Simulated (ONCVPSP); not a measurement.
Building the ONCV potential for Zn (LDA (Perdew-Zunger), scalar-relativistic).

* Element: Zn
* Generator: ONCVPSP 4.0.1
* Type: optimised norm-conserving Vanderbilt (ONCV)
* Functional: LDA (Perdew-Zunger)
* Relativity: scalar-relativistic
* Frozen core: [Ne] 3s2
* Valence charge: 18
* Reference configuration: 3p6 3d10 4s1 4p1
* Partial waves: 4s: rc 1.75 bohr, ncon 4, nbas 8, qcut 2.9 1/bohr, 1 projector; 3p+4p: rc 1.40 bohr, ncon 4, nbas 7, qcut 11.3 1/bohr, 2 projectors; 3d: rc 1.35 bohr, ncon 4, nbas 8, qcut 9.1 1/bohr, 2 projectors, debl 2.6 Ha
* Local potential: polynomial inside 1.10 bohr (lpopt 5, dvloc0 3 Ha)
* Core correction: Teter function, fcfact 4.5, rcfact 1.45

All-electron outer shells of the reference configuration (LDA (Perdew-Zunger), scalar-relativistic, ld1.x):

```json
{"shell": "2p", "level (eV)": "-1005.58", "outermost node (bohr)": "–", "outermost maximum (bohr)": "0.15"}
{"shell": "3s", "level (eV)": "-130.84", "outermost node (bohr)": "0.28", "outermost maximum (bohr)": "0.59"}
{"shell": "3p", "level (eV)": "-85.48", "outermost node (bohr)": "0.25", "outermost maximum (bohr)": "0.59"}
{"shell": "3d", "level (eV)": "-12.59", "outermost node (bohr)": "–", "outermost maximum (bohr)": "0.56"}
{"shell": "4s", "level (eV)": "-7.65", "outermost node (bohr)": "0.85", "outermost maximum (bohr)": "2.04"}
{"shell": "4p", "level (eV)": "-2.26", "outermost node (bohr)": "0.92", "outermost maximum (bohr)": "2.85"}
```

(1) Estimate the cutoffs (Ha) at which the residual kinetic energy of the hardest occupied pseudo-wave falls to 1 and 0.1 mHa per electron.

(2) What does a ghost test show?

(3) Which valence shell sets the plane-wave cutoff?

Results:

(1) 75 Ha and 131 Ha.

(2) Ghosts flagged at negative energy: s at -10.2 eV; no localised positive-energy state flagged. A true bound ghost makes a file unfit for plane-wave use.

(3) 3d: 75 Ha for 1 mHa per electron, against 42 Ha for 3p.

Its largest configuration-test error is -3.3 meV (3p6 3d10 4s1 4p0). 3 of 4 tests not solved or not reliable.

The ONCVPSP run behind this took 2 s of wall time on one thread (processor not recorded).
